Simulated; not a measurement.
Species: Pa3+. Configuration: [Xe] 4f14 5d10 5f3 6s1 6p6 (not the ground configuration).

Method: scalar-relativistic Kohn-Sham, LDA (Slater exchange, Perdew-Wang correlation), spin-polarised, spherical densities, finite nucleus; open shells are filled with parallel spins first (spin-orbit coupling, left out, can overturn this in heavy ions); Fermi nuclear charge, rms radius 5.6995 fm; computed with a radial shooting solver on a logarithmic mesh with Libxc functionals.

Energy parts (eV):
total: -739445.35
kinetic: 864386.26
electron-nucleus: -1865721.46
Hartree: 274093.67
exchange-correlation: -12203.82

Orbitals (lengths in bohr, moments of r in powers of bohr; <r^-3> diverges for s and p1/2):
| orbital | occ. | eigenvalue (eV) | <r> | <r^-3> |
|---|---|---|---|---|
| 1s up | 1 | -112827.6 | 0.01389 | - |
| 1s down | 1 | -112827.5 | 0.01389 | - |
| 2s up | 1 | -21029.74 | 0.05831 | - |
| 2s down | 1 | -21029.69 | 0.05831 | - |
| 2p up | 3 | -17559.86 | 0.05414 | 45310 |
| 2p down | 3 | -17559.81 | 0.05414 | 45310 |
| 3s up | 1 | -5305.333 | 0.1504 | - |
| 3s down | 1 | -5305.061 | 0.1504 | - |
| 3p up | 3 | -4338.830 | 0.1543 | 10940 |
| 3p down | 3 | -4338.552 | 0.1543 | 10940 |
| 3d up | 5 | -3481.577 | 0.1403 | 1229 |
| 3d down | 5 | -3481.349 | 0.1403 | 1229 |
| 4s up | 1 | -1357.032 | 0.3262 | - |
| 4s down | 1 | -1356.793 | 0.3262 | - |
| 4p up | 3 | -1040.911 | 0.3509 | 2860 |
| 4p down | 3 | -1040.680 | 0.3509 | 2860 |
| 4d up | 5 | -716.7707 | 0.3644 | 291.9 |
| 4d down | 5 | -716.5203 | 0.3644 | 291.9 |
| 4f up | 7 | -371.1474 | 0.3623 | 64.75 |
| 4f down | 7 | -370.8231 | 0.3622 | 64.77 |
| 5s up | 1 | -316.4971 | 0.6825 | - |
| 5s down | 1 | -315.5138 | 0.6815 | - |
| 5p up | 3 | -219.2847 | 0.7691 | 666.5 |
| 5p down | 3 | -217.9981 | 0.7673 | 670.4 |
| 5d up | 5 | -115.8635 | 0.9098 | 54.47 |
| 5d down | 5 | -114.1430 | 0.9064 | 55.06 |
| 6s up | 1 | -69.1809 | 1.500 | - |
| 6s down | 0 | -66.8519 | 1.508 | - |
| 6p up | 3 | -45.4340 | 1.815 | 113.2 |
| 6p down | 3 | -43.5208 | 1.839 | 108.8 |
| 5f up | 3 | -25.3454 | 1.483 | 4.946 |
| 5f down | 0 | -23.2919 | 1.514 | 4.874 |
| 6d up | 0 | -22.6894 | 2.553 | 6.115 |
| 7s up | 0 | -21.8549 | 3.273 | - |
| 6d down | 0 | -21.6616 | 2.621 | 5.549 |
| 7s down | 0 | -21.2896 | 3.324 | - |
| 7p up | 0 | -15.8549 | 4.003 | 24.43 |
| 7p down | 0 | -15.4632 | 4.075 | 23.56 |
| 6f up | 0 | -8.8395 | 5.051 | 0.4763 |
| 6f down | 0 | -8.6362 | 5.192 | 0.4768 |

The highest occupied level is 5f up at -25.345 eV. The configuration is held as typed, so some empty levels lie below it. Summed over all electrons, <r^2> = 52.52 bohr^2, which gives a Langevin (diamagnetic) susceptibility term of -41.6 x 10^-6 cm^3/mol. The spin density at the nucleus is 1257 e/bohr^3 (1s 4, 2s 0, 3s -4, 4s 3, 5s -23, 6s 1277). The electron density at the nucleus is 6.268e+06 e/bohr^3 (large components only). The density falls to 0.001 e/bohr^3 at r = 3.67 bohr.

Run on one thread of a shared host, so times are rough (Arm Neoverse V2): 0.33 s of CPU time, 0.33 s wall, 15 iterations on 2297 mesh points.
